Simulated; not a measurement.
Species: the arsenic ion As+. Configuration: [Ar] 3d10 4s2 4p2.

Calculated with a radial shooting solver on a logarithmic mesh with Libxc functionals: scalar-relativistic Kohn-Sham, OLYP, spin-polarised, spherical densities, finite nucleus; open shells are filled with parallel spins first; Fermi nuclear charge, rms radius 4.0968 fm.

Energy parts (hartree):
total: -2261.46080
kinetic: 2305.05998
electron-nucleus: -5440.03108
Hartree: 957.95637
exchange-correlation: -84.44606

Orbitals (lengths in bohr, moments of r in powers of bohr):
orbital  occ.  eigenvalue (hartree)   <1/r>      <r>
1s up       1             -430.9805   33.46  0.04550
1s down     1             -430.9769   33.46  0.04550
2s up       1             -55.04770   7.370   0.2027
2s down     1             -55.04600   7.370   0.2027
2p up       3             -48.32583   7.221   0.1772
2p down     3             -48.32232   7.221   0.1772
3s up       1              -7.36771   2.386   0.5978
3s down     1              -7.36535   2.386   0.5979
3p up       3              -5.28608   2.234   0.6165
3p down     3              -5.28324   2.234   0.6162
3d up       5              -1.86577   1.913   0.6761
3d down     5              -1.85957   1.918   0.6719
4s up       1              -0.88078  0.6977    1.875
4s down     1              -0.79775  0.7019    1.886
4p up       2              -0.51257  0.5665    2.282
4p down     0              -0.43624  0.5424    2.421
5s up       0              -0.19331  0.2415    5.253

The highest occupied level is 4p up at -13.948 eV. Spin moment in Bohr magnetons: 2. The density falls to 0.001 e/bohr^3 at r = 3.92 bohr. For comparison, the ionisation energy in NIST's Atomic Spectra Database is 18.589 eV (measured). In exact Kohn-Sham theory the highest level is minus the ionisation energy, but local and semilocal functionals leave it too shallow, through self-interaction and a potential that decays too fast; potentials with the right tail come closer.

Timing: the run behind this needed 0.17 s (wall time) on one thread of Arm Neoverse V2. The host was shared, so the time is rough.
